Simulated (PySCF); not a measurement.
Delta-SCF ions had no search for a lower state. 

Cartesian coordinates (Å):
```xyz
18

O     -1.3843    -1.1587     0.4024
B     -1.2806     0.3214     0.3257
O     -2.4000     0.9569    -0.3530
O     -1.2362     0.8185     1.7257
O     -0.0307     0.6126    -0.4244
Si     1.4869     0.4542     0.1891
O      2.5149     1.6444    -0.3998
O      2.1829    -0.9575    -0.3500
O      1.4294     0.6076     1.8308
H     -2.2260    -1.3746     0.8177
H     -2.1038     1.1118    -1.2566
H     -1.4869     1.7490     1.6819
H      3.0873     1.2537    -1.0700
H      1.5090    -1.5557    -0.7487
H      0.4694     0.6753     2.0652
O      0.0205    -2.0713    -1.6269
H      0.0259    -1.1626    -1.9661
H     -0.5775    -1.9249    -0.8429
```
Charge -1, spin multiplicity 1.

What is the computed vertical detachment energy (Delta-SCF), HOMO and total energy (PBE0-D3(BJ)/def2-SVPD // B3LYP-D3(BJ)/def2-SVP run with PySCF 2.14.0)?


```json
{
 "vertical detachment energy (Delta-SCF)": "5.93 eV",
 "HOMO": "-3.94 eV",
 "total_energy": "-920.1420 Ha"
}
```
